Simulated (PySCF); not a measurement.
silicon monosulfide (SSi), singlet, geometry from GFN2-xTB.

Here is a job for PySCF.
```python
from pyscf import gto, scf, mp

mol = gto.M(
    atom='''
Si   -0.000000   -0.000000   -1.066604
S     0.000000    0.000000    0.933278
''',
    basis='sto-3g',
    charge=0,
    spin=0,
    verbose=4,
)

mf = scf.RHF(mol)
mf = mf.density_fit(auxbasis='def2-universal-jkfit')
mf.kernel()

pt = mp.MP2(mf)
pt.kernel()
print('E(MP2) = %.10f' % pt.e_tot)
```

Q: What does this run give for the SCF-reference Mulliken (on the basis functions themselves) charges in atom order, total energy, SCF-reference dipole moment, number of basis functions, nuclear repulsion energy?

A: 
* **SCF-reference Mulliken (on the basis functions themselves) charges in atom order**: Si1 0.31, S2 -0.31
* **total energy**: -678.836222 Ha
* **SCF-reference dipole moment**: 2.32 D
* **number of basis functions**: 18
* **nuclear repulsion energy**: 59.2713 Eh
